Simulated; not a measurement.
`CC[O][InH2]` + `[SiH3]N[SiH3]` → `[SiH3][N]([SiH3])[InH2]` + `CCO` at 600 K and 1 bar (ligand exchange at the In–O bond).

Computed with an electronic-structure code on PBE0-D4/def2-TZVP structures; ΔE is electronic, products minus reactants. CCSD(T)/CBS is the MP2 limit (def2-TZVPP, def2-QZVPP) plus CCSD(T) − MP2 in def2-TZVPP, frozen cores. This one scheme is used for every species. def2 core potentials past Kr. For In outer-core shells are correlated without core-valence functions, which leaves a few kJ/mol of doubt a bond. Each species was taken in one conformer, which may not be the lowest.

```json
{"species": "`CC[O][InH2]`", "CCSD(T)/CBS energy (Eh)": "-345.28422", "H − E (kJ/mol)": "273.4", "S (J/(mol·K))": "440.3"}
{"species": "`[SiH3]N[SiH3]`", "CCSD(T)/CBS energy (Eh)": "-637.10515", "H − E (kJ/mol)": "230.1", "S (J/(mol·K))": "420.5"}
{"species": "`[SiH3][N]([SiH3])[InH2]`", "CCSD(T)/CBS energy (Eh)": "-827.51128", "H − E (kJ/mol)": "255.1", "S (J/(mol·K))": "515.6"}
{"species": "`CCO`", "CCSD(T)/CBS energy (Eh)": "-154.88256", "H − E (kJ/mol)": "250.6", "S (J/(mol·K))": "328.9"}
```

H − E and S are ideal-gas, rigid-rotor, harmonic terms from PBE0-D4/def2-TZVP, for one conformer and one mirror image of each species. 1 Eh = 2625.50 kJ/mol, R = 8.31446 J/(mol·K).

Q: By hand: ΔE, ΔH, ΔS and ΔG.

A: ΔE = (-827.51128) + (-154.88256) − (-345.28422) − (-637.10515) = -0.00447 Eh = -11.7 kJ/mol. Δ(H − E) = 255.1 + 250.6 − 273.4 − 230.1 = 2.2, so ΔH = -9.5 kJ/mol. ΔS = 515.6 + 328.9 − 440.3 − 420.5 = -16.3 J/(mol·K). ΔG = -9.5 − 600 × (-16.3)/1000 = 0.3 kJ/mol.

Q: By hand: the equilibrium constant, and the temperature at which ΔG would vanish if ΔH and ΔS stayed fixed.

A: log₁₀ K = −ΔG/(RT ln 10) = 0.0. ΔG = 0 at ΔH/ΔS = 583 K, though so small a ΔH makes that figure unsure.

TΔS isn't small against ΔH here. The sign of ΔG lies within the doubt. A doubt of 5 kJ/mol in ΔE shifts log₁₀ K by 0.4 here. Other conformers and mirror images would add mixing entropy, several J/(mol·K) or more a flexible species. Modes under 60 cm⁻¹, often nearly free rotors, make the harmonic entropy too high. These are equilibria of isolated gas molecules and say nothing of rates. Largest T1 diagnostic: 0.016 (customary marks: 0.02 for closed shells, 0.045 for open ones).

Wall times of runs on species here (9 to 12 atoms): PBE0-D4/def2-TZVPP single point (4 runs), 2.2 to 4.6 s each on 2 to 4 threads; MP2/def2-QZVPP single point (3 runs), 11 to 30 s each on 2 to 4 threads, plus one NVIDIA H100 GPU for one of the runs; CCSD(T)/def2-QZVPP single point, 17 s on one NVIDIA H100 GPU, with 2 threads; CCSD(T)/def2-TZVPP single point (4 runs), 13 s to 4.7 min each on 2 to 4 threads, plus one NVIDIA H100 GPU for 2 of the runs; PBE0-D4/def2-TZVP relaxation (4 runs), 14 to 63 s each on 2 to 4 threads; PBE0-D4/def2-TZVP vibrational analysis (4 runs), 63 s to 5.3 min each on 2 to 4 threads. The processor was Arm Neoverse V1 (where recorded). Some hosts and some GPUs were shared with other jobs. The program was a development build.
